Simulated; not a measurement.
`[NH2][SbH2]` + `OC(F)=C=N[SiH3]` → `[NH2][SbH][SiH3]` + `N=C=C(O)F`  (formal exchange of groups at the Sb–H bond)

Gas-phase electronic energies from the program, PBE0-D4/def2-TZVP geometries. CCSD(T)/CBS is the MP2 limit (def2-TZVPP, def2-QZVPP) plus CCSD(T) − MP2 in def2-TZVPP, frozen cores. Functionals use def2-TZVPP. B3LYP here is the variant with VWN-RPA as its local correlation; programs differ in this. Elements past krypton have def2 core potentials. For Sb outer-core shells are correlated without core-valence functions, which leaves a few kJ/mol of doubt a bond. Each species was taken in one conformer, which may not be the lowest.

`[NH2][SbH2]`:

Z-matrix (Å, degrees):
```
N
Sb 1 2.036
H 1 1.012 2 114.0
H 1 1.012 2 111.2 3 122.4
H 2 1.710 1 93.5 3 63.2
H 2 1.724 1 99.5 3 -27.6
```

`OC(F)=C=N[SiH3]`:

```xyz
10

O    -0.745   -2.312   -1.119
C     0.299   -1.481   -0.958
F     1.515   -2.048   -1.077
C     0.192   -0.222   -0.602
N     0.079    0.959   -0.339
Si   -0.080    1.722    1.234
H    -0.885   -2.484   -2.058
H    -0.061    0.738    2.348
H    -1.365    2.459    1.213
H     1.052    2.669    1.358
```

`[NH2][SbH][SiH3]`:

Z-matrix (Å, degrees):
```
Si
Sb 1 2.588
H 1 1.489 2 109.7
H 1 1.490 2 110.4 3 -119.0
H 1 1.489 2 111.2 3 120.0
N 2 2.046 1 98.2 3 81.2
H 2 1.711 1 90.0 3 175.0
H 6 1.012 2 113.7 1 24.7
H 6 1.012 2 110.7 1 -97.0
```

`N=C=C(O)F`:

Cartesian coordinates in Å:
```
N -1.223 1.280 -0.767
C -0.442 0.411 -0.400
C 0.490 -0.402 0.027
O 0.605 -0.819 1.298
F 1.337 -0.980 -0.842
H -2.150 0.928 -1.019
H 1.383 -0.418 1.704
```

| level | ΔE (kcal/mol) |
| --- | --- |
| PBE-D4 | 1.1 |
| B3LYP-D4 | 5.0 |
| B3LYP | 5.6 |
| HF/def2-TZVPP | 9.7 |
| MP2/def2-TZVPP | 6.2 |
| CCSD/def2-TZVPP | 5.8 |
| HF/CBS(def2) | 10.0 |
| MP2/CBS(def2) | 5.1 |

What does CCSD(T)/CBS give? (Best estimate.)

The program gave: +4.1 kcal/mol. The listed levels differ from it by -3.0, 0.9, 1.5, 5.6, 2.1, 1.7, 5.9, 1.0 kcal/mol.

Largest T1 diagnostic among the species: 0.014.

In def2-TZVPP, CCSD(T) changes the Hartree–Fock value by −4.5 kcal/mol (the triples alone add −0.6 kcal/mol) and MP2 changes it by −3.5 kcal/mol. From PBE to PBE0 (25 % exact exchange), in def2-TZVPP and without D4, ΔE moves by +1.1 kcal/mol.

CCSD(T)/CBS has its own doubt, a few kJ/mol and more with outer-core shells, so smaller differences from it don't rank the levels.

Wall-clock times of runs on species here (6 to 10 atoms): PBE-D4/def2-TZVPP single point (4 runs), 1.2 to 6 s each on 2 to 4 threads; PBE0-D4/def2-TZVPP single point (4 runs), 1.1 to 6 s each on 2 to 4 threads; B3LYP-D4/def2-TZVPP single point (4 runs), 1.6 to 10 s each on 2 to 4 threads; PBE0-D4/def2-TZVP relaxation (4 runs), 15 to 63 s each on 2 to 4 threads; PBE0-D4/def2-TZVP vibrational analysis (3 runs), 32 s to 4.4 min each on 2 threads; CCSD(T)/def2-TZVPP single point (4 runs), 15 s to 3 min each on 2 to 4 threads. They ran on various Arm Neoverse and Intel Xeon processors. The hosts were shared with other jobs. The program was a development build.
